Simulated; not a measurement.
The berkelium ion Bk2+, 95 electrons, occupied as [Rn] 5f7 7p2 (not the ground configuration). Calculated with a radial shooting solver on a logarithmic mesh with Libxc functionals: scalar-relativistic Kohn-Sham, PBE, spin-unpolarised, spherical densities, point nucleus.

X-ray form factor f0, the Fourier transform of the density (f0(0) = 95):

sin(theta)/lambda (1/angstrom),f0 (electrons)
0.05,93.622
0.1,90.263
0.15,86.163
0.2,81.850
0.25,77.425
0.3,73.024
0.4,64.985
0.5,58.381
0.6,52.958
0.8,44.367
1,37.819
1.25,31.541
1.5,26.531
2,19.196

Time and hardware: the calculation behind this needed 0.25 s (wall time) on one thread (processor not recorded).
